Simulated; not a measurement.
H2Al2Cl4, charge +1, quartet, geometry from GFN2-xTB of the parent state (such geometries of metal compounds can be far from the true shape) (a state made from the parent by changing its charge; the spin is typed, not shown lowest); the program with CAM-B3LYP/3-21G.

Here is a job for the program.
Input:
```yaml
crystal:
  periodic: [false, false, false]
  atoms:
    - {symbol: Al, position_ang: [1.33269226, 0.01095824, 0.00037861]}
    - {symbol: Al, position_ang: [-1.33269226, -0.01095824, -0.00037861]}
    - {symbol: H, position_ang: [-0.00976313, 1.18733174, 0.00045250]}
    - {symbol: Cl, position_ang: [2.13067641, 0.01681745, 1.84346011]}
    - {symbol: Cl, position_ang: [2.13171188, 0.01823062, -1.84224920]}
    - {symbol: H, position_ang: [0.00976313, -1.18733174, -0.00045250]}
    - {symbol: Cl, position_ang: [-2.13171188, -0.01823062, 1.84224920]}
    - {symbol: Cl, position_ang: [-2.13067641, -0.01681745, -1.84346011]}
basis:
  gaussian:
    orbitals: 3-21G.json
hamiltonian:
  xc: cam_b3lyp
total_charge: 1
magnetization: {spin_polarized: true, initial_magnetization: 3}
```
The basis file holds 3-21G in the JSON format of the Basis Set Exchange.

What does the program print? Leave out banner, timings and long lists.


```
Functional definition: CAM-B3LYP
884 factors; integrals over basis functions are off by at most 1.2e-4 eV
340 factors; integrals over basis functions are off by at most 4.0e-6 eV
mean field evaluation 1: about -62988.8405 eV, gradient 2.0e1 eV
mean field evaluation 2: about -62988.8434 eV, gradient 2.1e1 eV
mean field evaluation 4: about -62991.6537 eV, gradient 3.3e-1 eV
mean field evaluation 8: about -62991.6536 eV, gradient 1.7e-2 eV
mean field evaluation 16: about -62991.6536 eV, gradient 3.5e-5 eV
mean field evaluation 32: about -62991.8135 eV, gradient 1.9e-1 eV
mean field evaluation 64: about -62991.7589 eV, gradient 8.4e-1 eV
mean field -62991.90707181 eV, -2314.9098874410 hartree, gradient 4.9e-6 eV, S^2 3.764648; 8 other end points of the search recorded, 0 dependent functions left out
reference -62991.90721386 eV, -2314.9098926610 hartree; 49, 46 occupied and 33, 36 virtual orbitals, 884 factors
Total energy: -62991.90721386 eV, -2314.9098926610 hartree
```
